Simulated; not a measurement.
Results of a calculation; reference values are marked as such.
Pd III, configuration [Kr] 4d7 5d1 (not the ground configuration). Level of theory: scalar-relativistic Kohn-Sham, BLYP, spin-polarised, spherical densities, finite nucleus; open shells are filled with parallel spins first (spin-orbit coupling, left out, can overturn this in heavy ions); Fermi nuclear charge, rms radius 4.5318 fm (a radial shooting solver on a logarithmic mesh with Libxc functionals).

Normalised radial functions P(r) = r R(r), r in bohr:

r	4s up	4p down	4d down
0.004208	0.1464	0.0092	0.0001
0.005658	0.1796	0.0155	0.0002
0.007668	0.2150	0.0263	0.0004
0.01031	0.2455	0.0435	0.0009
0.01397	0.2635	0.0717	0.0021
0.01878	0.2542	0.1133	0.0047
0.02546	0.1990	0.1743	0.0105
0.03423	0.0858	0.2508	0.0221
0.04639	-0.0917	0.3355	0.0458
0.06237	-0.2892	0.3943	0.0882
0.08452	-0.4275	0.3764	0.1609
0.1136	-0.3778	0.2239	0.2631
0.154	-0.0626	-0.0872	0.3836
0.2071	0.3930	-0.4400	0.4658
0.2806	0.6694	-0.6140	0.4298
0.3773	0.4132	-0.3740	0.2066
0.5113	-0.3428	0.2650	-0.2013
0.6875	-1.0387	0.9014	-0.6333
0.9317	-1.1789	1.1289	-0.9047
1.253	-0.7900	0.8687	-0.8892
1.698	-0.3214	0.4351	-0.6581
2.283	-0.0790	0.1434	-0.3762
3.093	-0.0096	0.0266	-0.1529
4.159	-0.0005	0.0025	-0.0409
5.637	0.0000	0.0001	-0.0058
7.578	0.0000	0.0000	-0.0004
10.27	0.0000	0.0000	0.0000
13.81	0.0000	0.0000	0.0000

4s up: eigenvalue -119.93 eV, 3 radial nodes at r = 0.0401, 0.161, 0.452 bohr, <r> = 0.938 bohr, 90 % of the charge inside 1.36 bohr. 4p down: eigenvalue -82.865 eV, 2 radial nodes at r = 0.143, 0.457 bohr, <r> = 1.02 bohr, 90 % of the charge inside 1.51 bohr. 4d down: eigenvalue -33.278 eV, 1 radial node at r = 0.445 bohr, <r> = 1.33 bohr, 90 % of the charge inside 2.08 bohr.

Cost: the calculation behind this took 0.3 s of wall time on one thread (processor not recorded).
